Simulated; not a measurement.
An input meant for CdMeBr (CH3BrCd) (charge 0, singlet; atoms displaced at random, 0.08 Å in each coordinate).

```yaml
crystal:
  periodic: [false, false, false]
  atoms:
    - {symbol: Cd, position_ang: [-0.064178, -0.145600, -1.302781]}
    - {symbol: C, position_ang: [-0.045219, -0.102199, 0.968161]}
    - {symbol: H, position_ang: [-0.409861, 0.847599, 1.391032]}
    - {symbol: H, position_ang: [1.172749, -0.024711, 1.205967]}
    - {symbol: H, position_ang: [-0.615488, -0.923485, 1.353128]}
    - {symbol: Br, position_ang: [0.077850, 0.135937, -3.735766]}
basis:
  gaussian: {orbitals: def2-TZVP}
hamiltonian: {xc: {name: PBE1PBE}, dispersion: d4}
scf: {omitted_lower_state_checks: [starts]}
output: {forces: true}
```

```sh
$ dft run in.yaml --threads 4 --pin off --events-out ev --progress --plain --max-ram 3916MiB
```

Shortened log:

```
Error: YAML parse error: error: line 12 column 19: hamiltonian.xc: no functional is named "PBE1PBE"; the names, which are not case-sensitive, are SVWN5, SPW92, PBE, PBE0, PBEsol, revPBE, revPBE0, RPBE, rPW86-PBE, HSE06, wPBEh, LC-wPBE, HISS, HF, BLYP, B3LYP, B3LYP5, BHLYP, CAM-B3LYP, r2SCAN, r2SCANh, r2SCAN0, r2SCAN50, B97, wB97, wB97X, wB97X-V, B97M-V, wB97M-V, B2PLYP, B2GP-PLYP, PBE0-DH, PBE-QIDH
  --> <input>:12:19
   |
10 | basis:
11 |   gaussian: {orbitals: def2-TZVP}
12 | hamiltonian: {xc: {name: PBE1PBE}, dispersion: d4}
   |                   ^ hamiltonian.xc: no functional is named "PBE1PBE"; the names, which are not case-sensitive, are SVWN5, SPW92, PBE, PBE0, PBEsol, revPBE, revPBE0, RPBE, rPW86-PBE, HSE06, wPBEh, LC-wPBE, HISS, HF, BLYP, B3LYP, B3LYP5, BHLYP, CAM-B3LYP, r2SCAN, r2SCANh, r2SCAN0, r2SCAN50, B97, wB97, wB97X, wB97X-V, B97M-V, wB97M-V, B2PLYP, B2GP-PLYP, PBE0-DH, PBE-QIDH
13 | scf: {omitted_lower_state_checks: [starts]}
14 | output: {forces: true}
   |
```

In this input the method's name isn't one that the program takes here. The input was rejected before any iteration.

Cost: the run behind this (6 atoms in its input) lasted 0.05 s of wall time on 4 threads of Intel Xeon Platinum 8488C. The host was shared with other jobs. The program was a development build.
